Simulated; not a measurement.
Harmonic frequencies (cm⁻¹) at PBE0-D4/def2-TZVP from the program: 321, 367, 548, 688, 874, 922, 996, 1056, 1414, 1476, 3120, 3211.

(1) Which molecule is it?
A. `C#CSS`
B. `S[B]1[O][AlH]1`
C. `F[SiH](S)S`
D. `S=C1CS1`

## Answers

(1) D.

Wall times of runs on species here: PBE0-D4/def2-TZVP vibrational analysis (4 runs), 24 s to 1.9 min each. They ran on 2 threads of various AMD EPYC and Arm Neoverse processors. Shared hosts; development build.
